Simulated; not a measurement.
The gradient vanishes at this geometry of [Ta(O)F3]+ (point group Cs).

```xyz
5

Ta    -0.0224     0.0103     0.0465
O      0.2686    -0.0906    -1.8222
F      0.1430    -1.6721     0.7331
F      1.3014     1.0412     0.7638
F     -1.6906     0.7111     0.2789
```
Charge +1, spin multiplicity 2.

Task: A frequency calculation with PBE/def2-TZVP with def2 ECPs, unrestricted follows. What does it show?

Result: Minimum. Vibrational wavenumbers (cm⁻¹): 60, 156, 178, 188, 197, 696, 742, 747, 754. At this point <S²> = 0.75. Spin–orbit coupling is left out, which matters for heavy atoms. The multiplicity was held at 2; other spin states were not compared, and one may lie lower.
